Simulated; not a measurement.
Reactions of CH₇BOSi, SMILES `BC(O)[SiH3]`.

Computed with an electronic-structure code on PBE0-D4/def2-TZVP structures; ΔE is electronic, products minus reactants. CBS: MP2 limit from def2 TZ/QZ plus the TZ coupled-cluster correction, frozen cores. This one scheme is used for every species. Functionals use def2-TZVPP. For Br, Ge outer-core shells are correlated without core-valence functions, which leaves a few kJ/mol of doubt a bond. Scalar relativity is left out up to krypton. Each species was taken in one conformer, which may not be the lowest. Close contacts that the SMILES don't draw, and that count in the energies: O···B 1.68 Å in `BCO`.

```
                                                              reaction  r2SCAN-D4 (kJ/mol)  PBE0-D4 (kJ/mol)
                 `BC(O)[SiH3]` + `N[SiH3]` → `OC([SiH3])N[SiH3]` + BH₃                  81                77
       `BC(O)[SiH3]` + `C[Si](O)(O)Br` → `C[Si](O)(Br)O[SiH3]` + `BCO`                -100               -95
                     `BC(O)[SiH3]` + `O[SiH]` → `[SiH]O[SiH3]` + `BCO`                 -89               -84
                             `BC(O)[SiH3]` + BH₃ → `BC(B)[SiH3]` + H₂O                -156              -158
                         `BC(O)[SiH3]` + `BCl` → `BC([SiH3])BCl` + H₂O                -153              -155
`BC(O)[SiH3]` + `F[C]1=[CH][GeH2]1` → `F[C]1=[CH][GeH]1[SiH3]` + `BCO`                 -26               -28
                            `BC(O)[SiH3]` + HBr → `OC([SiH3])Br` + BH₃                  65                67
                    `BC(O)[SiH3]` + fluoromethane → `FC[SiH3]` + `BCO`                  22                23
                           `BC(O)[SiH3]` + `OCO` → `OCO[SiH3]` + `BCO`                 -73               -65
                 `BC(O)[SiH3]` + `CC(F)Br` → `CC(F)([SiH3])Br` + `BCO`                  22                24
```

**Question.** Give the CCSD(T)/CBS values in the same order. (Best estimate.)

**Answer.** The program gave: 69, -108, -95, -162, -161, -27, 56, 21, -76, 17 kJ/mol.

Largest T1 diagnostic: 0.016, for `O[SiH]`.

Wall-clock times of runs on species here (2 to 14 atoms): PBE0-D4/def2-TZVPP single point (23 runs), 0.2 to 14 s each on 2 to 4 threads, plus one NVIDIA H100 GPU for one of the runs; PBE0-D4/def2-TZVP vibrational analysis (17 runs), 0.8 s to 3.1 min each on 2 to 4 threads, plus one NVIDIA H100 GPU for one of the runs. They ran on various AMD EPYC, Arm Neoverse and Intel Xeon processors (where recorded). Some hosts and some GPUs were shared, so the times are rough. The program was a development build.
